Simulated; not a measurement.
All-electron atom: Cm44+ in [Kr] 4d10 4f6 (the NIST ground configuration).

All-electron calculation, scalar-relativistic Kohn-Sham, BLYP, spin-polarised, spherical densities, finite nucleus; open shells are filled with parallel spins first (spin-orbit coupling, left out, can overturn this in heavy ions); Fermi nuclear charge, rms radius 5.8153 fm. Program: a radial shooting solver on a logarithmic mesh with Libxc functionals.

Energy parts (hartree):
total: -30019.6250
kinetic: 36136.2789
electron-nucleus: -72968.6513
Hartree: 7248.4077
exchange-correlation: -435.6604

Orbitals (lengths in bohr, moments of r in powers of bohr):
orbital  occ.  eigenvalue (hartree)  <1/r>      <r>      <r^2>
1s down     1             -4798.493  132.6  0.01280  0.0002317
1s up       1             -4798.492  132.6  0.01280  0.0002317
2s up       1             -967.3846  31.30  0.05370   0.003440
2s down     1             -967.3703  31.30  0.05370   0.003440
2p up       3             -804.0978  25.52  0.05063   0.003147
2p down     3             -804.0842  25.52  0.05063   0.003146
3s up       1             -297.4347  11.54   0.1382    0.02188
3s down     1             -297.0639  11.55   0.1381    0.02185
3p up       3             -252.4126  9.930   0.1431    0.02377
3p down     3             -252.0140  9.943   0.1430    0.02373
3d up       5             -216.0791  9.161   0.1303    0.01981
3d down     5             -215.7692  9.173   0.1302    0.01975
4s up       1             -122.3116  5.273   0.2879    0.09335
4s down     1             -121.7866  5.261   0.2883    0.09357
4p up       3             -106.7638  4.652   0.3071     0.1068
4p down     3             -106.2830  4.640   0.3076     0.1071
4d up       5             -92.58087  4.275   0.3102     0.1101
4d down     5             -92.10139  4.263   0.3108     0.1106
4f up       6             -78.98837  3.996   0.2895    0.09541
4f down     0             -78.41577  3.987   0.2903    0.09602

The highest occupied level is 4f up at -2149.4 eV. The density falls to 0.001 e/bohr^3 at r = 0.92 bohr. For comparison, the ionisation energy in NIST's Atomic Spectra Database is 2160 eV (theoretical). In exact Kohn-Sham theory the highest level is minus the ionisation energy, but local and semilocal functionals leave it too shallow, through self-interaction and a potential that decays too fast; potentials with the right tail come closer. The spin density at the nucleus is -153.4 e/bohr^3 (1s 0.4, 2s -36.9, 3s -335.6, 4s 218.8). Summed over all electrons, <r^2> = 2.915 bohr^2, which gives a Langevin (diamagnetic) susceptibility term of -2.31 x 10^-6 cm^3/mol. Spin moment in Bohr magnetons: 6.

The run behind this took 0.23 s of wall time on one thread (processor not recorded).
